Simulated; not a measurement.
Reactions of BF2H3Sn, SMILES `F[B](F)[SnH3]`.

Isolated molecules relaxed with PBE0-D4/def2-TZVP; ΔE leaves out vibrations. CBS: MP2 limit from def2 TZ/QZ plus the TZ coupled-cluster correction, frozen cores. This one scheme is used for every species. Elements past krypton have def2 core potentials. For I, Sn outer-core shells are correlated without core-valence functions, which leaves a few kJ/mol of doubt a bond. Each species was taken in one conformer, which may not be the lowest.

```tsv
reaction	CCSD/CBS(def2) (kJ/mol)	HF/CBS(def2) (kJ/mol)	CCSD(T)/CBS(def2) (kJ/mol)
`F[B](F)[SnH3]` + `C[SiH](O)[SiH2]O` → `C[SiH](O)[SnH3]` + `O[SiH2]B(F)F`	-17	-18	-16
`F[B](F)[SnH3]` + `N[SiH3]` → `FB(F)N[SiH3]` + `[SnH4]`	-125	-145	-123
`F[B](F)[SnH3]` + `OCF` → `FC[O][SnH3]` + `FBF`	-41	-52	-41
`F[B](F)[SnH3]` + `CC(C)I` → `CC(C)B(F)F` + `[SnH3][I]`	-164	-190	-158
`F[B](F)[SnH3]` + HI → `FB(F)I` + `[SnH4]`	-55	-63	-56
`F[B](F)[SnH3]` + `[AlH2][O]C[SiH3]` → `[SiH3]C[O][SnH3]` + `F[B](F)[AlH2]`	139	140	138
`F[B](F)[SnH3]` + `N[SiH2]OP` → `FB(F)OP` + `N[SiH2][SnH3]`	-36	-38	-34
`F[B](F)[SnH3]` + `[SiH3]S` → `[SiH3][S][SnH3]` + `FBF`	-86	-91	-87
`F[B](F)[SnH3]` + `C#N` → `[SnH4]` + `N#CB(F)F`	-36	-54	-35
`F[B](F)[SnH3]` + `FBN[SiH3]` → `[SiH3][NH][SnH3]` + `FBB(F)F`	149	145	150
```

Largest T1 diagnostic: 0.014, for `FBB(F)F`.

Wall-clock times of runs on species here (2 to 13 atoms): PBE0-D4/def2-TZVP relaxation (28 runs), 1.3 s to 2 min each; PBE0-D4/def2-TZVP vibrational analysis (25 runs), 3.6 s to 3.6 min each. They ran on 2 to 4 threads of various AMD EPYC, Arm Neoverse and Intel Xeon processors (where recorded). Some hosts were shared, and the program was a development build.
